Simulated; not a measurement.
`CB(C)OC=O` + `C1=CCCC1` → `CC1=CCCC1` + `CBOC=O`  (formal exchange of groups at a C–B bond)

Program: an electronic-structure code. Geometries: PBE0-D4/def2-TZVP. ΔE: electronic, gas phase. CCSD(T)/CBS is the MP2 limit (def2-TZVPP, def2-QZVPP) plus CCSD(T) − MP2 in def2-TZVPP, frozen cores. DFT in def2-TZVPP. B3LYP here is the variant with VWN-RPA as its local correlation; programs differ in this. HSE06 is defined as in plane-wave codes. One conformer a species, not always the lowest.

Is it downhill or uphill in electronic energy at CCSD(T)/CBS, and by how much? (Estimate.)

Computed: Uphill: ΔE = +33.2 kJ/mol.

What do these levels give: LDA (SPW92), r2SCAN-D4, r2SCANh-D4, HSE06-D4, BHLYP-D4, BLYP, B3LYP, HSE06, BHLYP, MP2/def2-SVP, CCSD(T)/def2-TZVPP, HF/CBS(def2)? (Best estimate.)

The calculation gave: LDA (SPW92) 34.7, r2SCAN-D4 36.1, r2SCANh-D4 35.8, HSE06-D4 32.8, BHLYP-D4 32.1, BLYP 31.1, B3LYP 31.7, HSE06 32.6, BHLYP 31.7, MP2/def2-SVP 24.9, CCSD(T)/def2-TZVPP 32.1, HF/CBS(def2) 28.1 kJ/mol.

Largest T1 diagnostic among the species: 0.015.

Leaving LDA and LC-ωPBE aside and taking each functional with its dispersion term where it has one, the values, not all of them listed here, spread over 6.9 kJ/mol, from B2PLYP to B97M-V. At CCSD(T), def2-SVP lies −7.9 kJ/mol from the extrapolated value and def2-TZVPP −1.1 kJ/mol.

Wall-clock times of runs on species here: PBE0-D4/def2-TZVP vibrational analysis (4 runs), 1.9 to 3.8 min each. They ran on 2 to 4 threads of various AMD EPYC, Arm Neoverse and Intel Xeon processors, plus one NVIDIA H100 GPU for one of the runs. Shared hosts and GPUs; development build.
